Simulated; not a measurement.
Reactions of C2H5FSe (`C[Se]CF`).

Gas-phase electronic energies from the program, PBE0-D4/def2-TZVP geometries. CBS: MP2 limit from def2 TZ/QZ plus the TZ coupled-cluster correction, frozen cores. This one scheme is used for every species, atoms too. For atomizations the MP2-based limit and the directly extrapolated one differ by several kJ/mol either way, and by 10 to 25 for some Ge, Se and Sn compounds, so smaller differences from it don't rank the levels. Double bonds are as drawn, so ΔE can hold a change between cis and trans. Functionals use def2-TZVPP. No spin–orbit coupling; open shells (•) take unrestricted orbitals. Spin–orbit coupling would lower the free atoms: a little for C, F; clearly for Se. Elements past krypton have def2 core potentials. Bonds to Se, Ti, Zr are less sure, by a few kJ/mol each and by 10 to 20 or more in all where they break to atoms, as the def2 sets lack core-valence functions. Scalar relativity is left out up to krypton. Each species was taken in one conformer, which may not be the lowest. Close contacts that the SMILES don't draw, and that count in the energies: Al···F 2.01 Å in `FC[Se][AlH2]`.

```
                                                                     reaction  PBE-D4 (kcal/mol)  ωB97X-V (kcal/mol)  CCSD(T)/CBS(def2) (kcal/mol)
                                      `C[Se]CF` + `CBOC` → `CB[Se]CF` + `COC`               22.6                24.1                          24.1
`C[Se]CF` + `C[N](C)[Zr]([F])([F])[F]` → `C[Se][Zr]([F])([F])[N](C)C` + `FCF`               22.4                23.8                          21.8
                                         `C[Se]CF` + CH₃OH → `OC[Se]CF` + CH₄               -7.4                -5.7                          -5.7
                  `C[Se]CF` + `N#C[Si](F)(F)F` → `C[Se][Si](F)(F)F` + `N#CCF`              -11.5               -10.8                          -9.4
                         `C[Se]CF` + `[SiH3][SeH]` → `C[Se][Se][SiH3]` + `CF`              -13.0               -11.3                         -12.8
                                  `C[Se]CF` + `[AlH3]` → `FC[Se][AlH2]` + CH₄              -40.4               -41.4                         -43.2
          `C[Se]CF` + `[AlH2]/[N]=C\[SiH3]` → `FC[Se][AlH2]` + `C/N=C\[SiH3]`               -4.1                -5.9                          -6.4
  `C[Se]CF` + `[NH2][Ti]([OH])([F])[Cl]` → `C[Se][Ti]([OH])([F])[Cl]` + `NCF`              -10.2                -7.2                          -8.9
                                               `C[Se]CF` → `[CH]F` + `C[SeH]`               92.4                88.6                          87.6
                                           `C[Se]CF` → 2 C• + F• + 5 H• + Se•              776.9               759.3                         759.3
```

Largest T1 diagnostic: 0.024, for `[NH2][Ti]([OH])([F])[Cl]`.

Wall-clock times of runs on species here (3 to 17 atoms): PBE-D4/def2-TZVPP single point (25 runs), 0.3 to 7 s each on 2 to 4 threads, plus one NVIDIA H100 GPU for 3 of the runs; wB97X-V/def2-TZVPP single point (25 runs), 0.75 to 15 s each on 2 to 4 threads, plus one NVIDIA H100 GPU for 3 of the runs; CCSD(T)/def2-TZVPP single point (25 runs), 0.55 s to 8.3 min each on 2 to 4 threads, plus one NVIDIA H100 GPU for 3 of the runs; PBE0-D4/def2-TZVP vibrational analysis (20 runs), 1.7 s to 3.1 min each on 2 to 4 threads, plus one NVIDIA H100 GPU for one of the runs. They ran on various AMD EPYC, Arm Neoverse and Intel Xeon processors (where recorded). Some hosts and some GPUs were shared, and the program was a development build.
